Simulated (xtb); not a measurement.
xtb input (GFN2-xTB):

```bash
xtb mol.xyz --gfn 2 --ohess tight --chrg 0 --uhf 0
```
mol.xyz:
```
6

Ta     0.01389308     0.00915106    -0.01652550
H     -0.10625165    -0.68641624     1.64415373
H     -1.13286752     1.29198052     0.53636345
H     -0.68948714    -1.52318569    -0.69183846
H      0.08651941     0.69258625    -1.59721331
H      1.82480345     0.18601208     0.20081480
```

Output:

```
           -------------------------------------------------
          |                Calculation Setup                |
           -------------------------------------------------

           -------------------------------------------------
          |                 G F N 2 - x T B                 |
           -------------------------------------------------

        Reference                      10.1021/acs.jctc.8b01176
      * Hamiltonian:
        H0-scaling (s, p, d)           1.850000    2.230000    2.230000
        zeta-weighting                 0.500000
      * Dispersion:
        s8                             2.700000
        a1                             0.520000
        a2                             5.000000
        s9                             5.000000
      * Repulsion:
        kExp                           1.500000    1.000000
        rExp                           1.000000
      * Coulomb:
        alpha                          2.000000
        third order                    shell-resolved
        anisotropic                    true
        a3                             3.000000
        a5                             4.000000
        cn-shift                       1.200000
        cn-exp                         4.000000
        max-rad                        5.000000

          ...................................................
          :                      SETUP                      :
          :.................................................:
          :  # basis functions                  15          :
          :  # atomic orbitals                  14          :
          :  # shells                            8          :
          :  # electrons                        10          :
          :  max. iterations                   250          :
          :  Hamiltonian                  GFN2-xTB          :
          :  restarted?                      false          :
          :  GBSA solvation                  false          :
          :  PC potential                    false          :
          :  electronic temp.          300.0000000     K    :
          :  accuracy                    1.0000000          :
          :  -> integral cutoff          0.2500000E+02      :
          :  -> integral neglect         0.1000000E-07      :
          :  -> SCF convergence          0.1000000E-05 Eh   :
          :  -> wf. convergence          0.1000000E-03 e    :
          :  Broyden damping             0.4000000          :
          :  net charge                          0          :
          :  unpaired electrons                  0          :
          ...................................................

 iter      E             dE          RMSdq      gap      omega  full diag
   1     -4.3477010 -0.434770E+01  0.105E+01    2.04       0.0  T
   2     -4.3600151 -0.123141E-01  0.641E+00    1.73       1.0  T
   3     -4.3606275 -0.612364E-03  0.841E-01    1.70       1.0  T
   4     -4.3606760 -0.485705E-04  0.530E-01    1.69       1.0  T
   5     -4.3606805 -0.442954E-05  0.404E-02    1.71       1.0  T
   6     -4.3606805 -0.587374E-07  0.123E-02    1.71       3.3  T
[...]

Topologies differ in total number of bonds
Writing topology from bond orders to xtbtopo.mol

molecular dipole:
                 x           y           z       tot (Debye)
 q only:        0.000       0.000      -0.001
   full:        0.015      -0.013      -0.010       0.055
molecular quadrupole (traceless):
                xx          xy          yy          xz          yz          zz
 q only:        1.112      -0.087       0.595       0.162       1.246      -1.707
  q+dip:        1.191      -0.088       0.640       0.169       1.324      -1.831
   full:        1.986      -0.122       1.054       0.297       2.207      -3.040

           -------------------------------------------------
          |                Geometry Summary                 |
           -------------------------------------------------

      molecular mass/u    :      185.9875794
   center of mass at/Å    :        0.0013813      -0.0063599       0.0112947
  moments of inertia/u·Å² :        0.1011188E+02   0.1131289E+02   0.1132665E+02
rotational constants/cm⁻¹ :        0.1667111E+01   0.1490126E+01   0.1488316E+01

           -------------------------------------------------
          |               Frequency Printout                |
           -------------------------------------------------
 projected vibrational frequencies (cm⁻¹)
eigval :       -0.00    -0.00    -0.00    -0.00     0.00     0.00
eigval :       86.54   127.82   506.57   507.97   508.39   885.12
eigval :      891.71   899.65  1055.05  1058.37  1221.39  1262.17
 reduced masses (amu)
   1:  8.39   2:147.26   3:173.02   4:163.89   5: 37.36   6:  1.32   7:  1.71   8:  1.76
   9:  3.68  10:  4.00  11:  4.01  12:  1.01  13:  1.01  14:  1.01  15:  2.12  16:  2.14
  17:  3.28  18:  1.01
 IR intensities (km·mol⁻¹)
   1:  0.01   2:  0.00   3:  0.00   4:  0.00   5:  0.01   6:  0.01   7:363.95   8:374.16
   9:595.55  10:537.95  11:514.84  12:  0.00  13:  0.00  14:  0.11  15:406.92  16:408.39
  17:******  18:  0.22
 Raman intensities (Ä⁴*amu⁻¹)
   1:  0.00   2:  0.00   3:  0.00   4:  0.00   5:  0.00   6:  0.00   7:  0.00   8:  0.00
   9:  0.00  10:  0.00  11:  0.00  12:  0.00  13:  0.00  14:  0.00  15:  0.00  16:  0.00
  17:  0.00  18:  0.00
 output can be read by thermo (or use thermo option).
 writing <g98.out> molden fake output.
 recommended (thermochemical) frequency scaling factor: 1.0
           -------------------------------------------------
          |             Thermodynamic Functions             |
           -------------------------------------------------

d3h symmetry found (for desy threshold:  0.10E+00) used in thermo

          ...................................................
          :                      SETUP                      :
          :.................................................:
          :  # frequencies                          12      :
          :  # imaginary freq.                       0      :
          :  linear?                             false      :
          :  only rotor calc.                    false      :
          :  symmetry                              d3h      :
          :  rotational number                       6      :
          :  scaling factor                  1.0000000      :
          :  rotor cutoff                   50.0000000 cm⁻¹ :
          :  imag. cutoff                  -20.0000000 cm⁻¹ :
          :.................................................:
Note: The following floating-point exceptions are signalling: IEEE_DENORMAL
normal termination of xtb

    mode    ω/cm⁻¹     T·S(HO)/kcal·mol⁻¹    T·S(FR)/kcal·mol⁻¹   T·S(vib)
   ------------------------------------------------------------------------
       1     86.54    -1.11410 ( 89.98%)    -0.88878 ( 10.02%)    -1.09151
       2    127.82    -0.88807 ( 97.71%)    -0.77494 (  2.29%)    -0.88548
   ------------------------------------------------------------------------

   temp. (K)  partition function   enthalpy   heat capacity  entropy
                                   cal/mol     cal/K/mol   cal/K/mol   J/K/mol
 298.15  VIB   8.84                 1476.821      9.995      9.200
         ROT   458.                  888.752      2.981     15.158
         INT  0.405E+04             2365.574     12.976     24.358
         TR   0.245E+28             1481.254      4.968     41.549
         TOT                        3846.8276    17.9442    65.9066   275.7532

       T/K    H(0)-H(T)+PV         H(T)/Eh          T*S/Eh         G(T)/Eh
   ------------------------------------------------------------------------
    298.15    0.613031E-02    0.266583E-01    0.313143E-01   -0.465602E-02
   ------------------------------------------------------------------------

         :::::::::::::::::::::::::::::::::::::::::::::::::::::
         ::                  THERMODYNAMIC                  ::
         :::::::::::::::::::::::::::::::::::::::::::::::::::::
         :: total free energy          -4.356994641401 Eh   ::
         ::.................................................::
         :: total energy               -4.352338626116 Eh   ::
         :: zero point energy           0.020528022327 Eh   ::
         :: G(RRHO) w/o ZPVE           -0.025184037612 Eh   ::
         :: G(RRHO) contrib.           -0.004656015285 Eh   ::
         :::::::::::::::::::::::::::::::::::::::::::::::::::::

optimized geometry written to: xtbopt.xyz

           -------------------------------------------------
          | TOTAL ENERGY               -4.352338626116 Eh   |
          | TOTAL ENTHALPY             -4.325680293797 Eh   |
          | TOTAL FREE ENERGY          -4.356994641401 Eh   |
          | GRADIENT NORM               0.000265348286 Eh/α |
          | HOMO-LUMO GAP               1.772152808762 eV   |
           -------------------------------------------------

------------------------------------------------------------------------
------------------------------------------------------------------------
 total:
 SCF:
 ANC optimizer:
 analytical hessian:
```
